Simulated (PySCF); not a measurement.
```xyz
13

Fe    -0.0012    -0.0002    -0.0045
O      2.6023     1.4762    -0.4028
C      1.6329     0.9265    -0.2547
O      1.3173    -2.5662    -0.8956
C      0.8264    -1.6108    -0.5638
O     -2.6046    -1.4768     0.3947
C     -1.6353    -0.9269     0.2459
O      0.7734    -0.5945     2.8528
C      0.4849    -0.3731     1.7889
O     -0.7757     0.5936    -2.8619
C     -0.4874     0.3726    -1.7980
O     -1.3198     2.5660     0.8861
C     -0.8289     1.6104     0.5546
```

Charge 2, multiplicity 1.

Problem. Give the Mulliken and meta-Löwdin atomic charges from TPSSh-D3(BJ)/def2-TZVP // r2SCAN-D4/def2-SVP in PySCF 2.14.0.

Solution. 
```tsv
atom	Mulliken (e)	meta-Löwdin (e)
Fe1	-0.20	0.66
O2	0.18	0.01
C3	0.18	0.22
O4	0.18	0.01
C5	0.18	0.22
O6	0.18	0.01
C7	0.18	0.22
O8	0.18	0.01
C9	0.18	0.22
O10	0.18	0.01
C11	0.18	0.22
O12	0.18	0.01
C13	0.18	0.22
```
